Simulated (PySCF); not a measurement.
Isomers C$_{7}$H$_{9}$N:

A. SMILES CC=C=C[C@H](C)C#N
B. `C1[C@]2(N=C)C[C@@H]3[C@H]1[C@H]23`
C. Toluidine (Methylaniline) (SMILES Cc1cccc(N)c1)

Spectrum 1. ¹³C{¹H} NMR (computed): δ 152.4 (C), 144.6 (C), 135.2 (CH), 122.4 (CH), 117.0 (CH), 114.0 (CH), 24.2 (CH3).

Spectrum 2. ¹³C{¹H} NMR (computed): δ 217.0 (C), 125.9 (C), 96.1 (CH), 95.1 (CH), 29.1 (CH), 22.6 (CH3), 18.4 (CH3).

Spectrum 3. ¹³C{¹H} NMR (computed): δ 153.3 (CH2), 71.8 (C), 40.8 (CH2), 40.4 (CH), 16.2 (CH).

Single conformer, isolated molecule, equivalent nuclei averaged, non-relativistic Hamiltonian. Coordinates at the GFN2-xTB level; shieldings: GIAO PBE0/pcSseg-1; PySCF 2.14.

Referencing at the same level of theory: ¹³C against TMS. Shifts are as computed. Against solution values, carbons near 30 ppm lie about +3 ppm off and those near 130 ppm about +5 ppm. Of 1211 compounds with measured shifts, 218 miss one by over three times the rms of a fit or turn the order of signals round; such compounds aren't used in these exercises.

Which spectrum belongs to which compound?

Answers

1–C, 2–A, 3–B.

- Spectrum 1 (C): 7 ¹³C signals; δC 152.4 is an aromatic carbon bearing nitrogen; δC 135.2 is an aromatic CH.
- Spectrum 2 (A): 7 ¹³C signals; δC 217.0 is a central carbon of an allene; δC 125.9 is a nitrile carbon.
- Spectrum 3 (B): 5 ¹³C signals; δC 71.8 is a fully substituted sp3 carbon bonded to N; δC 40.8 is an sp3 CH2 in a ring.

Timing: 3 timed runs behind this (PBE0/pcSseg-1 NMR shielding; inputs of 17 atoms) took 25 to 99 s of wall time each, on one thread (processor not recorded).
